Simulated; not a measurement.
Reactions of C₂H₉AlOSi, SMILES `[CH3][AlH][O]C[SiH3]`.

Calculated with an electronic-structure code (gas phase, PBE0-D4/def2-TZVP geometries, no zero-point term in ΔE). CBS: MP2 limit from def2 TZ/QZ plus the TZ coupled-cluster correction, frozen cores. This one scheme is used for every species. DFT in def2-TZVPP. Elements past krypton have def2 core potentials. For Se, Sn outer-core shells are correlated without core-valence functions, which leaves a few kJ/mol of doubt a bond. Scalar relativity is left out up to krypton. Each species was taken in one conformer, which may not be the lowest.

```
                                                                           reaction  PBE-D4 (kJ/mol)  MP2/CBS(def2) (kJ/mol)  B2PLYP (kJ/mol)  CCSD(T)/CBS(def2) (kJ/mol)
     `[CH3][AlH][O]C[SiH3]` + `FC1[SiH2]S1` → `CC1(F)[SiH2]S1` + `[AlH2][O]C[SiH3]`               29                      26               30                          27
       `[CH3][AlH][O]C[SiH3]` + `FB[SiH3]` → `FB([SiH3])C[SiH3]` + `[CH3][AlH][OH]`             -143                    -155             -139                        -147
`[CH3][AlH][O]C[SiH3]` + `[Cl][SnH2][SeH]` → `C[Se][SnH2][Cl]` + `[AlH2][O]C[SiH3]`               52                      49               53                          51
                   `[CH3][AlH][O]C[SiH3]` + `OBF` → `FBOC[SiH3]` + `[CH3][AlH][OH]`               -2                      -6               -5                          -6
```

Largest T1 diagnostic: 0.014, for `FB[SiH3]`.

Wall-clock times of runs on species here (5 to 14 atoms): PBE-D4/def2-TZVPP single point (11 runs), 1.2 to 4.2 s each; PBE0-D4/def2-TZVPP single point (11 runs), 1.2 to 4.9 s each; PBE0-D4/def2-TZVP vibrational analysis (8 runs), 33 s to 3.6 min each; CCSD(T)/def2-TZVPP single point (11 runs), 9.5 s to 17 min each. They ran on 2 to 4 threads of Arm Neoverse V1 or Arm Neoverse V2 (where recorded). Some hosts were shared, and the program was a development build.
